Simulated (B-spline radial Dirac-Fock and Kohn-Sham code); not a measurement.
# Auger decay of the M1 hole in No³⁺

System: the No³⁺ ion, configuration [Rn] 5f13, inside a Watson sphere of charge -3 and radius 2 Å (a model of the Madelung potential; inside it an electron's potential energy is raised by 21.6 eV).

The computed values come from an atomic code on a B-spline grid: independent-particle rates on relativistic LDA orbitals of the hole state (multipoles up to L = 3, Coulomb Auger matrix elements, transition energies from Dirac-Fock). Kinetic energies are configuration averages from the vacuum level; the two-hole energies are estimated from single-hole states.

```csv
transition,kinetic energy (eV),width (meV),share (%)
M1-M3N2,2.87,897,4.3
M1-M2O3,106.0,411,2.0
M1-M2O4,237.7,245,1.2
M1-M2O5,254.6,304,1.4
M1-M3N3,433.1,533,2.5
M1-M4N1,476.0,563,2.7
M1-M5N1,762.1,747,3.6
M1-M3N5,830.8,555,2.6
M1-M4N3,1111.8,255,1.2
M1-M3N6,–,4280,20.4
M1-M3N7,–,5030,24.0
M1-M5N3,1398.1,275,1.3
M1-M3O1,1432.5,231,1.1
M1-M4N5,1510.2,203,1.0
M1-M3O2,1521.0,249,1.2
M1-M5N4,1720.3,240,1.1
M1-M5N5,1797.6,311,1.5
M1-M3O6,1930.5,382,1.8
M1-M3O7,1933.4,434,2.1
M1-M4N6,–,210,1.0
M1-M4N7,–,209,1.0
M1-M5N6,–,271,1.3
M1-M5N7,–,380,1.8
M1-N1N5,4448.4,216,1.0
```

A dash stands for an energy that rests on an unreliable hole state.

Coster-Kronig rates are the weakest part of this model and often come out 1.5 to 2.5 times too large. The listed channels hold 83 % of the non-radiative rate. Summed by principal shells, of 21.0 eV in all: MMN 73.6 %, MMO 15.6 %, MNN 6.5 %, MNO 2.2 %, MMP 1.7 %, MNP 0.2 %.
